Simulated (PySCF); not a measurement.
# Spinor energies of Rf⁴⁺ (rutherfordium, charge +4)

Start: [Rn] 5f14. Calculated with PySCF 2.14 in dyall-v2z with one added diffuse shell each of s, p, d, f type (27s24p17d13f, 275 functions): generalised Hartree-Fock with the X2C-1e Hamiltonian and a Gaussian nucleus; spin-orbit coupling (SO) screened by Boettger's factors.

```tsv
spinor shell	electrons	ε, screened SO (eV)	weight of nominal j (screened SO)	rms radius, screened SO (bohr)
1s1/2	2	-157804.9	1.000	0.0125
2s1/2	2	-31210.6	1.000	0.0508
2p1/2	2	-30216.4	1.000	0.0420
2p3/2	4	-23039.8	1.000	0.0532
3s1/2	2	-8305.1	1.000	0.130
3p1/2	2	-7847.4	1.000	0.123
3p3/2	4	-6125.8	1.000	0.145
3d3/2	4	-5431.9	1.000	0.125
3d5/2	6	-5109.3	1.000	0.131
4s1/2	2	-2343.1	1.000	0.278
4p1/2	2	-2127.0	1.000	0.276
4p3/2	4	-1646.0	1.000	0.316
4d3/2	4	-1310.8	1.000	0.311
4f5/2	6	-781.80	1.000	0.304
4f7/2	8	-757.91	1.000	0.308
5s1/2	2	-603.33	1.000	0.561
5p1/2	2	-510.06	1.000	0.577
5p3/2	4	-382.51	1.000	0.662
5d3/2	4	-245.15	1.000	0.722
5d5/2	6	-225.48	1.000	0.751
6s1/2	2	-128.99	1.000	1.22
6p1/2	2	-96.945	1.000	1.33
6p3/2	4	-73.550	1.000	1.58
5f5/2	6	-67.817	1.000	0.990
5f7/2	8	-64.459	1.000	1.02
```

Q: Where does 4d5/2 lie, and what is the 4d spin-orbit splitting (screened SO)?

A: At -1225.4 eV, 85.404 eV above 4d3/2.

```tsv
quantity	screened SO
E (hartree)	-38661.90790
M_J	0
⟨J²⟩	0.000
⟨L²⟩	0.761
⟨S²⟩	0.761
```

Breit and QED terms are absent; they matter most for the inner s and p1/2 levels.

Densities and radii are taken from the X2C orbitals without a picture-change correction, which distorts them close to the nucleus.

Timing: the PySCF run behind this took 59 s on 8 threads of Intel Xeon Platinum 8259CL. The host was shared, so the time is rough. Work shared with other runs, such as the integrals, isn't counted.
